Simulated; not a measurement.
Consider the ligand exchange at the Si–C bond: `[SiH3]C1=NC1` + `B[SiH2]CS` → `B[SiH2]CS[SiH3]` + `C1=NC1`.

Program: an electronic-structure code. Geometries: PBE0-D4/def2-TZVP. ΔE: electronic, gas phase. CBS: MP2 limit from def2 TZ/QZ plus the TZ coupled-cluster correction, frozen cores. Each species was taken in one conformer, which may not be the lowest.

| species | CCSD(T)/CBS(def2) energy (Eh) |
| --- | --- |
| `[SiH3]C1=NC1` | -422.80550 |
| `B[SiH2]CS` | -753.86807 |
| `B[SiH2]CS[SiH3]` | -1044.16888 |
| `C1=NC1` | -132.51911 |

Work out ΔE.

ΔE = (-1044.16888) + (-132.51911) − (-422.80550) − (-753.86807) = -0.01442 Eh = -37.9 kJ/mol.

What do rigid-rotor, harmonic-oscillator terms from PBE0-D4/def2-TZVP frequencies (298.15 K, 1 bar) make of the CCSD(T)/CBS value? (Estimate.)

The calculation gave: ΔZPE = +5.0 kJ/mol, ΔH = -32.9 kJ/mol, ΔS = 1 J/(mol·K), ΔG = -33.2 kJ/mol. Modes under 50 cm⁻¹ make the entropy rough.

Largest T1 diagnostic among the species: 0.012.

At CCSD(T), def2-SVP lies +5.3 kJ/mol from the extrapolated value and def2-TZVPP +2.8 kJ/mol. In def2-TZVPP, CCSD(T) changes the Hartree–Fock value by −4.7 kJ/mol (the triples alone add −1.4 kJ/mol) and MP2 changes it by −7.2 kJ/mol. The D4 term adds −6.4 kJ/mol with B3LYP and −3.6 kJ/mol with PBE0; it sums over pairs of atoms, weighted by their polarisabilities, and B3LYP, whose exchange is more repulsive, gets the larger term.

B3LYP here is the variant with VWN-RPA as its local correlation; programs differ in this.

Wall-clock times of runs on species here (6 to 14 atoms): PBE0-D4/def2-TZVPP single point (4 runs), 1.1 to 6 s each; CCSD(T)/def2-SVP single point (4 runs), 0.65 to 6 s each; PBE0-D4/def2-TZVP vibrational analysis (4 runs), 30 s to 3.8 min each; CCSD(T)/def2-TZVPP single point (4 runs), 8.5 s to 13 min each. They ran on 2 to 4 threads of various Arm Neoverse and Intel Xeon processors. The hosts were shared, and the program was a development build.
